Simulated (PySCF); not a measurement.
## TDDFT excited states: [C7H8O2RuSb]+

Species: [RuCp(CO)2(SbH3)]+, C7H8O2RuSb (charge +1 and singlet state).
SMILES: `[O+]#[C-]->[Ru+2]1234(<-[SbH3])(<-[C-]#[O+])<-[cH]5[cH]->1[cH]->2[cH-]->3[cH]->45`

Theory: TDDFT CAM-B3LYP/def2-SVPD, vertical, gas phase, core orbitals frozen in the response, def2 core potentials past Kr in PySCF. Geometry: PBE0-D3(BJ)/def2-SVP; no solvent, vibrations or thermal averaging. Spin–orbit coupling is left out.

```tsv
state	E (eV)	ν̃ (cm⁻¹)	f	main configurations (H = HOMO, L = LUMO)
S1	4.03	32540	0.0000	H→L (86%)
S2	4.27	34460	0.019	H-1→L (63%), H-2→L (18%), H-3→L (10%)
S3	4.77	38450	0.024	H-2→L (60%), H-1→L (15%)
S4	4.99	40240	0.0095	H→L+1 (67%), H-2→L (12%)
S5	5.04	40660	0.0006	H-1→L+1 (78%)
S6	5.40	43550	0.0001	H-2→L+1 (77%), H-2→L+6 (11%)
S7	5.77	46580	0.0029	H-1→L+2 (16%), H-4→L (13%), H-1→L+4 (10%)
S8	5.78	46610	0.0029	H-1→L+2 (16%), H-4→L (16%), H-1→L+4 (10%)
S9	5.83	47050	0.0019	H-4→L (53%), H→L+2 (13%), H-1→L+3 (10%)
S10	5.96	48060	0.0050	H→L+2 (48%), H→L+4 (14%), H→L+5 (13%)
```

Triplets (Tamm–Dancoff): T1 3.66 eV, H→L (85%); T2 3.84 eV, H-1→L (74%), H-2→L (9%), H-3→L (8%); T3 4.29 eV, H-2→L (55%), H→L+1 (24%); T4 4.38 eV, H→L+1 (55%), H-2→L (27%).

The lowest singlet comes at 307 nm (389 kJ/mol) in the ultraviolet; it is dark (f under 0.0005); its leading configuration is HOMO→LUMO (86%). The most intense listed level is S3 at 4.77 eV (260 nm, f = 0.024), 0.73 eV above S1. S7/S8 lie within about 0.01 eV of each other. For S1 the Löwdin share of ruthenium is 47% in HOMO and 39% in LUMO. Orbital energies (eV): HOMO-3 -14.32, HOMO-2 -13.72, HOMO-1 -12.92, HOMO -12.86, LUMO -4.70, LUMO+1 -3.92, LUMO+2 -3.42. Weighted by f, the mean energy of these states is 4.87 eV. No computed singlet lies in the visible range (380 to 750 nm); the lowest, at 307 nm, stands 0.77 eV above its violet end (3.26 eV). Singlets were solved by full linear response, triplets in the Tamm–Dancoff approximation.

Time: 2.2 min wall (with the writing of density and orbital grids); peak memory 2.0 GiB. Hardware: an AMD EPYC 9B45 with one thread, no GPU, shared host with 96 logical CPUs at a one-minute load of 38.
